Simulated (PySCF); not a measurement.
A survey of 29Si NMR shifts

Calculated, not measured (PySCF 2.14): shielding tensors at PBE0/pcSseg-1 (GIAO), structure optimised with GFN2-xTB. Non-relativistic, one conformer, rapidly exchanging positions averaged, no solvent model.

Shieldings were converted by a linear fit to measured shifts: 29Si (scatter 8.9 ppm rms, 25.8 ppm with the 6 outliers that the fit left out vs TMS, solution or neat liquid). A few per cent of atoms miss by over 2 rms, more outside the fitted compound classes.

Q: Give the 29Si shifts of `C#CC[SiH2][SiH]([SiH3])[SiH3]`, `C#C[SiH2][Si@H]([SiH3])[SiH2]C`, `[SiH3][Si@H]1CC=C[SiH2][SiH2]1`, `CC#C[C@@H]1C[Si@H](CF)N1`, `C=C1[SiH2]C(C=O)=C([SiH3])C1=C`, `[SiH3][SiH]([SiH3])[SiH2]C1C=C1`.

A: 
```tsv
compound	environment	δ (ppm)
[CH:1]#[C:2][CH2:3][SiH2:4][SiH:5]([SiH3:6])[SiH3:7]	Si4: silicon bonded to C, Si, 2 H	-54.0
[CH:1]#[C:2][CH2:3][SiH2:4][SiH:5]([SiH3:6])[SiH3:7]	Si6/7: silicon bonded to Si, 3 H (×2)	-97.5
[CH:1]#[C:2][CH2:3][SiH2:4][SiH:5]([SiH3:6])[SiH3:7]	Si5: silicon bonded to 3 Si, H	-131.3
[CH:1]#[C:2][SiH2:3][Si@H:4]([SiH3:5])[SiH2:6][CH3:7]	Si6: silicon bonded to C, Si, 2 H	-65.7
[CH:1]#[C:2][SiH2:3][Si@H:4]([SiH3:5])[SiH2:6][CH3:7]	Si3: silicon bonded to C, Si, 2 H	-84.7
[CH:1]#[C:2][SiH2:3][Si@H:4]([SiH3:5])[SiH2:6][CH3:7]	Si5: silicon bonded to Si, 3 H	-101.8
[CH:1]#[C:2][SiH2:3][Si@H:4]([SiH3:5])[SiH2:6][CH3:7]	Si4: silicon bonded to 3 Si, H	-121.5
[SiH3:1][Si@H:2]1[CH2:3][CH:4]=[CH:5][SiH2:6][SiH2:7]1	Si2: silicon bonded to C, 2 Si, H, in a 6-membered ring	-80.1
[SiH3:1][Si@H:2]1[CH2:3][CH:4]=[CH:5][SiH2:6][SiH2:7]1	Si6: silicon bonded to C, Si, 2 H, in a 6-membered ring	-87.0
[SiH3:1][Si@H:2]1[CH2:3][CH:4]=[CH:5][SiH2:6][SiH2:7]1	Si1: silicon bonded to Si, 3 H	-100.6
[SiH3:1][Si@H:2]1[CH2:3][CH:4]=[CH:5][SiH2:6][SiH2:7]1	Si7: silicon bonded to 2 Si, 2 H, in a 6-membered ring	-114.3
CC#C[C@@H]1C[Si@H](CF)N1	silicon bonded to 2 C, N, H, in a 4-membered ring	-7.3
[CH2:1]=[C:2]1[SiH2:3][C:4]([CH:5]=[O:6])=[C:7]([SiH3:8])[C:9]1=[CH2:10]	Si3: silicon bonded to 2 C, 2 H, in a 5-membered ring	-48.8
[CH2:1]=[C:2]1[SiH2:3][C:4]([CH:5]=[O:6])=[C:7]([SiH3:8])[C:9]1=[CH2:10]	Si8: silicon bonded to C, 3 H	-83.3
[SiH3:1][SiH:2]([SiH3:3])[SiH2:4][CH:5]1[CH:6]=[CH:7]1	Si4: silicon bonded to C, Si, 2 H	-54.6
[SiH3:1][SiH:2]([SiH3:3])[SiH2:4][CH:5]1[CH:6]=[CH:7]1	Si1/3: silicon bonded to Si, 3 H (×2)	-99.6
[SiH3:1][SiH:2]([SiH3:3])[SiH2:4][CH:5]1[CH:6]=[CH:7]1	Si2: silicon bonded to 3 Si, H	-133.0
```

Timing: 6 timed runs behind this (PBE0/pcSseg-1 NMR shielding; inputs of 19 to 20 atoms) took 44 s to 3.7 min of wall time each (median 62 s), on one thread of various Arm Neoverse and Intel Xeon processors. The hosts were shared, so the times are rough.
